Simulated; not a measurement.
A geometry optimisation was started from the structure below. Cl3H5Si3 (intended: SMILES Cl[SiH2][SiH2][SiH](Cl)Cl), bond Cl1-Si2 stretched by 0.9 A.

```xyz
11

Cl    -2.7021    -0.0105    -2.3770
Si    -1.7977     0.3328     0.4558
Si     0.1569    -0.7071     0.7350
Si     1.6424     0.1543    -0.6900
Cl     3.4941    -0.7826    -0.4164
Cl     1.8346     2.2078    -0.3317
H     -2.7965    -0.2442     1.3675
H     -1.6297     1.7645     0.7455
H     -0.0057    -2.1431     0.4651
H      0.6274    -0.5095     2.1138
H      1.1764    -0.0622    -2.0677
```
Charge 0, spin multiplicity 1.

The numbers are results of PBE/def2-TZVP, restricted as run, not measurements.

After 17 energy evaluations the energy has fallen by 2.45 eV and the intended bonds are there. Against the start: Newly counted as bonds: Cl1–Si2 (2.99 → 2.08 Å). The end point (C1): very flat minimum (lowest mode 17 cm⁻¹; its symmetry is not resolved).

Final geometry:
Bonds (Å): Cl1–Si2 2.079, Si2–Si3 2.352, Si2–H7 1.495, Si2–H8 1.493, Si3–Si4 2.349, Si3–H9 1.498, Si3–H10 1.498, Si4–Cl5 2.070, Si4–Cl6 2.071, Si4–H11 1.490; angles (°): Cl1–Si2–Si3 108.3, Cl1–Si2–H7 107.8, Cl1–Si2–H8 108.1, Si3–Si2–H7 111.8, Si3–Si2–H8 111.4, H7–Si2–H8 109.3, Si2–Si3–Si4 110.2, Si2–Si3–H9 109.8, Si2–Si3–H10 110.1, Si4–Si3–H9 109.2, Si4–Si3–H10 108.1, H9–Si3–H10 109.4, Si3–Si4–Cl5 109.8, Si3–Si4–Cl6 108.4, Si3–Si4–H11 114.8, Cl5–Si4–Cl6 109.4, Cl5–Si4–H11 107.1, Cl6–Si4–H11 107.2.

Bonds are judged by distance (1.2 times the sum of covalent radii, 1.32 for bridging hydrogen, 1.5 where pieces are held stiffly; atoms across a flat four-ring of two O, N, S or halogen bridges, and doubly bridged s-block atoms, are not joined).

The first relaxation and Hessian took about 9 core-minutes (a rough figure).
